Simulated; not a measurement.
Trial structure: ZnH2 (intended: bonds Zn1–H2, Zn1–H3), bond Zn1-H2 stretched by 1.4 A.

```xyz
3

Zn    -0.0766     0.4597    -0.0248
H      0.3997    -2.3973     0.1293
H     -0.3230     1.9377    -0.1045
```
Charge 0, spin multiplicity 3.

What does the optimisation end at, by frozen-core CCSD(T)/def2-TZVP, unrestricted as run?

After 21 energy evaluations the energy has fallen by 8.92 kcal/mol and it ends as separated HZn + H (closest contact Zn1···H2 5.9 Å). The end point (C∞v): very flat minimum (lowest mode 4 cm⁻¹).

Final geometry:
```xyz
3

Zn    -0.2362     1.4168    -0.0765
H      0.7362    -4.4160     0.2382
H     -0.5000     2.9993    -0.1617
```

Another start of this set ends 4.51 kcal/mol lower at this level (the intended structure, bonds Zn1–H2, Zn1–H3; C2v). At the end point <S²> of the reference = 2.01. Frozen core orbitals: 5, fewer than the noble-gas cores hold. The multiplicity was held at 3; other spin states were not compared, and one may lie lower. Which piece holds the spin is not read from the run. Distances between the pieces and their soft modes are only loosely converged. Bonds are judged by distance (1.2 times the sum of covalent radii, 1.32 for bridging hydrogen, 1.5 where pieces are held stiffly; atoms across a flat four-ring of two O, N, S or halogen bridges, and doubly bridged s-block atoms, are not joined).
